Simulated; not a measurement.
Species: the fermium ion Fm+. Configuration: [Xe] 4f14 5d10 5f12 6s1.5 6p6 7s1 6f0.5 (fractional occupations, a model configuration).

Method: scalar-relativistic Kohn-Sham, PBEsol, spin-unpolarised, spherical densities, finite nucleus; Fermi nuclear charge, rms radius 5.89 fm (estimated from 0.836 A^(1/3) + 0.57 fm); computed with a radial shooting solver on a logarithmic mesh with Libxc functionals.

Energy parts (Ry):
total: -69366.4635
kinetic: 84738.5990
electron-nucleus: -178462.0183
Hartree: 25441.0918
exchange-correlation: -1084.1360

Orbitals (lengths in bohr, moments of r in powers of bohr; r(90%) holds 90 % of the orbital's charge):
| orbital | occ. | eigenvalue (Ry) | r(90%) | <r> |
|---|---|---|---|---|
| 1s | 2 | -10475.56 | 0.0225 | 0.01200 |
| 2s | 2 | -2025.033 | 0.0790 | 0.05033 |
| 2p | 6 | -1628.379 | 0.0789 | 0.04812 |
| 3s | 2 | -525.1407 | 0.192 | 0.1302 |
| 3p | 6 | -417.0929 | 0.204 | 0.1364 |
| 3d | 10 | -335.0348 | 0.193 | 0.1247 |
| 4s | 2 | -140.5778 | 0.399 | 0.2795 |
| 4p | 6 | -105.4024 | 0.439 | 0.3048 |
| 4d | 10 | -74.14742 | 0.464 | 0.3149 |
| 4f | 14 | -42.52708 | 0.467 | 0.3047 |
| 5s | 2 | -32.91747 | 0.798 | 0.5668 |
| 5p | 6 | -21.62246 | 0.913 | 0.6433 |
| 5d | 10 | -10.92299 | 1.08 | 0.7433 |
| 5f | 12 | -1.24551 | 1.76 | 1.095 |
| 6s | 1.5 | -5.27833 | 1.78 | 1.248 |
| 6p | 6 | -2.67907 | 2.30 | 1.583 |
| 6d | 0 | -0.68380 | 4.14 | 2.675 |
| 6f | 0.5 | -0.14976 | 14.5 | 10.13 |
| 7s | 1 | -0.87919 | 4.72 | 3.276 |
| 7p | 0 | -0.49139 | 6.68 | 4.567 |

The highest occupied level is 6f at -2.038 eV. The configuration is held as typed, so some empty levels lie below it. The density falls to 0.001 e/bohr^3 at r = 4.26 bohr. Summed over all electrons, <r^2> = 119.8 bohr^2, which gives a Langevin (diamagnetic) susceptibility term of -94.9 x 10^-6 cm^3/mol.

Timing: the run behind this took 0.29 s of wall time on one thread (processor not recorded).
